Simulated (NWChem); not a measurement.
Molecule: GaH$_{3}$SF$_{2}$; SMILES of its parts S.[F][GaH][F]

```xyz
7

Ga     0.0045     0.6472    -0.3309
H     -0.0067     1.0493    -1.8246
F      1.4605     0.7571     0.6657
F     -1.4346     0.7628     0.6893
S      0.0028    -1.9283    -0.0509
H      0.9947    -1.7047     0.8436
H     -0.9713    -1.7025     0.8623
```
Atoms are numbered in this order, from 1.

All runs: NWChem. Pople sets run with spherical d functions. All runs use the structure optimised with PBE0/def2-SVP. Vzz is the largest principal value of the second derivative of the potential at the nucleus (NWChem prints the opposite sign); η is the asymmetry. Non-relativistic.

```csv
level,Vzz Ga1 (a.u.),η Ga1,Vzz S5 (a.u.),η S5
PBE0/6-31G*,1.611,0.64,-1.823,0.74
PBE0/def2-SVP,1.612,0.81,-1.775,0.75
PBE/6-31G*,1.510,0.59,-1.829,0.70
PBE/def2-SVP,1.485,0.77,-1.785,0.72
```
